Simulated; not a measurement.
Ionisation ladder of lawrencium, from Lr to Lr4+. Each ion is in the ground configuration listed by NIST, and IE = E(next ion) - E(this ion). Method: scalar-relativistic Kohn-Sham, r2SCAN, spin-unpolarised, spherical densities, finite nucleus; meta-GGA in the generalised Kohn-Sham scheme; Fermi nuclear charge, rms radius 5.95 fm (estimated from 0.836 A^(1/3) + 0.57 fm); computed with a radial shooting solver on a logarithmic mesh with Libxc functionals.

| species | configuration | E (hartree) | IE, Delta-SCF (eV) | -e(HOMO) (eV) | HOMO | <r> HOMO (bohr) | IE, NIST (eV) | kind | error (eV) |
|---|---|---|---|---|---|---|---|---|---|
| Lr | [Rn] 5f14 7s2 7p1 | -37496.5645 | 3.764 | 1.891 | 7p | 5.08 | 4.96 | exp. | -1.196 |
| Lr+ | [Rn] 5f14 7s2 | -37496.4262 | 14.711 | 11.528 | 7s | 3.21 | 14.54 | theory | +0.171 |
| Lr2+ | [Rn] 5f14 7s1 | -37495.8856 | 21.145 | 17.937 | 7s | 3.02 | 21.80 | theory | -0.655 |
| Lr3+ | [Rn] 5f14 | -37495.1085 | 46.520 | 37.752 | 5f | 0.979 | 43.6 | semi-emp. | +2.920 |
| Lr4+ | [Rn] 5f13 | -37493.3989 | 64.819 | 55.411 | 5f | 0.949 | 56 | theory | +8.819 |

Reference values: NIST Atomic Spectra Database (exp. = measured, semi-emp. = semi-empirical, theory = theoretical value adopted there). The ionisation energy per charge of the ion left behind rises most, in proportion, at Lr+ ([Rn] 5f14 7s2), from 3.764 to 7.356 eV. Spin polarisation and multiplet splitting are left out, so open shells lie too high by an amount that depends on their filling. Spin-orbit splitting is averaged out at the scalar-relativistic level.

Beside tabulated values, note that spin-unpolarised runs miss the spin-polarisation part of the exchange energy of open shells, and scalar-relativistic runs lack spin-orbit coupling.

Cost: 6 timed runs behind this took 0.14 to 2.7 s of wall time each (median 0.17 s), on one thread (processor not recorded).
